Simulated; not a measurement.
Ionisation of the neptunium ion Np+, [Rn] 5f4 6d1 7s1, to [Rn] 5f5 as the strength of local exchange is varied. All-electron calculation, scalar-relativistic Kohn-Sham, Slater X-alpha exchange (alpha = 2/3 is LDA exchange), no correlation, spin-polarised, spherical densities, point nucleus; open shells are filled with parallel spins first (spin-orbit coupling, left out, can overturn this in heavy ions). Program: a radial shooting solver on a logarithmic mesh with Libxc functionals.

\begin{tabular}{lrrrrr}
alpha & E(Np+) (hartree) & exchange (hartree) & IE (eV) & -e of the level emptied (eV) & <r> of it (bohr) \\ \hline
0.558 & -28668.0679 & -381.5512 & 10.467 & 6.931 (6d) & 3.064 \\
0.667 & -28743.3145 & -457.3138 & 10.068 & 7.893 (6d) & 2.940 \\
0.732 & -28788.2829 & -502.6828 & 9.789 & 8.501 (6d) & 2.872 \\
0.772 & -28815.9915 & -530.6726 & 9.602 & 8.889 (6d) & 2.832 \\
0.78 & -28821.5365 & -536.2769 & 9.564 & 8.967 (6d) & 2.824 \\
0.811 & -28843.0336 & -558.0141 & 9.411 & 9.275 (6d) & 2.795 \\
0.835 & -28859.6878 & -574.8649 & 9.288 & 9.518 (6d) & 2.772 \\
0.844 & -28865.9356 & -581.1889 & 9.241 & 9.610 (6d) & 2.764 \\
\end{tabular}

NIST Atomic Spectra Database: 11.5 +/- 0.4 eV (semi-empirical). The central value is not met in this range of alpha. Open shells are spherical and high-spin; term and fine-structure splittings are not resolved. Spin-orbit splitting is averaged out at the scalar-relativistic level.

Run times: 16 timed runs behind this took 0.34 to 0.37 s of wall time each (median 0.36 s), on one thread (processor not recorded).
